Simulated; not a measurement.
Results of a calculation; reference values are marked as such.
Cm I, 96 electrons, occupied as [Rn] 5f7 6d1 7s2 (the NIST ground configuration).

Level of theory: scalar-relativistic Kohn-Sham, TASK exchange with Perdew-Wang LDA correlation, spin-unpolarised, spherical densities, finite nucleus; meta-GGA in the generalised Kohn-Sham scheme; Fermi nuclear charge, rms radius 5.8153 fm (a radial shooting solver on a logarithmic mesh with Libxc functionals).

Energy parts (hartree):
part                       energy
total                 -31200.5022
kinetic                37336.8200
electron-nucleus      -79564.2924
Hartree                11532.8618
exchange-correlation    -505.8915

Orbitals (lengths in bohr, moments of r in powers of bohr; <r^-3> diverges for s and p1/2; r(90%) holds 90 % of the orbital's charge):
orbital	occ.	eigenvalue (hartree)	<r^-3>	r(90%)
1s	2	-4735.511	-	0.0238
2s	2	-902.0654	-	0.0841
2p	6	-738.2114	57030	0.0830
3s	2	-231.6773	-	0.204
3p	6	-186.5386	14100	0.216
3d	10	-149.7026	1501	0.203
4s	2	-60.96284	-	0.428
4p	6	-46.18296	3804	0.467
4d	10	-32.11096	372.7	0.495
4f	14	-17.50055	84.55	0.505
5s	2	-14.02792	-	0.868
5p	6	-9.33255	946.8	0.987
5d	10	-4.58008	77.28	1.17
6s	2	-2.17596	-	1.93
6p	6	-1.02491	154.8	2.44
5f	7	-0.24253	8.780	1.95
7s	2	-0.17886	-	5.69
6d	1	-0.05386	4.753	5.03

The highest occupied level is 6d at -1.466 eV. The density falls to 0.001 e/bohr^3 at r = 5.26 bohr. For comparison, the ionisation energy in NIST's Atomic Spectra Database is 5.992 eV (measured). In exact Kohn-Sham theory the highest level is minus the ionisation energy, but local and semilocal functionals leave it too shallow, through self-interaction and a potential that decays too fast; potentials with the right tail come closer.

Beside tabulated values, note that spin-unpolarised runs miss the spin-polarisation part of the exchange energy of open shells, and scalar-relativistic runs lack spin-orbit coupling.

Empty levels of this run are not shown, since the potential may be unsettled where no density lies.

The calculation behind this took 0.23 s of wall time on one thread (processor not recorded).
